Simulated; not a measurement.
Cost and result up the ladder for Ga(NH3)Me3 (C3H12GaN) (17 atoms). Charge 0, multiplicity 1. Geometry: PBE-D4/def2-SVP.

```xyz
17

C     1.0075    1.0459   -1.4926
C    -1.2206   -1.4814   -0.8077
C     1.3275   -0.7918    1.3954
Ga    0.2010   -0.2213   -0.1632
N    -1.0990    1.2103    0.8924
H    -1.6615    0.7450    1.6172
H    -1.7525    1.6735    0.2470
H    -0.5508    1.9474    1.3555
H     1.7460    0.5140   -2.1295
H     1.5525    1.8823   -1.0050
H     0.2503    1.4824   -2.1784
H    -0.7665   -2.2923   -1.4161
H    -1.9701   -0.9794   -1.4563
H    -1.7631   -1.9741    0.0271
H     0.7242   -1.2414    2.2130
H     1.9171    0.0465    1.8240
H     2.0580   -1.5658    1.0772
```

The program on 4 threads of Arm Neoverse V2 on a shared host. Times are rough, and most runs start from the orbitals of an earlier one. PBE0-D4/def2-TZVP serves as the yardstick here, not as an exact answer. Differences are given only for rows in sets of like size (and for xTB, whose basis is part of the method), since another set adds its own error. Binding counts from free atoms at the same level (C triplet, Ga doublet, N quartet, H doublet; other spins of the atoms weren't run), without zero-point energy or a counterpoise term.

Correlated methods freeze 13 core orbitals; core or outer-core shells of Ga are correlated, in sets that lack core-valence functions. The rows differ in basis, and correlated rows in double-zeta sets carry the largest basis error.

Correlated methods converge slowly with the basis, most of all in double-zeta sets.

| level | functions | wall time | binding energy per atom (eV) | difference from PBE0-D4/def2-TZVP (eV) |
| --- | --- | --- | --- | --- |
| PBE-D4/def2-SVP | 148 | 1.3 s | 3.67 | – |
| LDA (SPW92)/def2-TZVP | 244 | 1.4 s | 4.07 | 0.45 |
| PBE0-D4/def2-SVP | 148 | 1.8 s | 3.64 | – |
| PBE-D4/def2-TZVP (with forces) | 244 | 2.7 s | 3.65 | 0.04 |
| MP2/def2-TZVP | 244 | 3.1 s | 3.51 | -0.10 |
| PBE0-D4/def2-TZVP | 244 | 3.5 s | 3.61 | 0.00 |
| BHLYP-D4/def2-TZVP | 244 | 3.5 s | 3.54 | -0.07 |
| r2SCAN-D4/def2-TZVP | 244 | 4.5 s | 3.62 | 0.00 |
| r2SCANh-D4/def2-TZVP | 244 | 5.5 s | 3.60 | -0.01 |
| CCSD(T)/def2-SVP | 148 | 26 s | 3.46 | – |
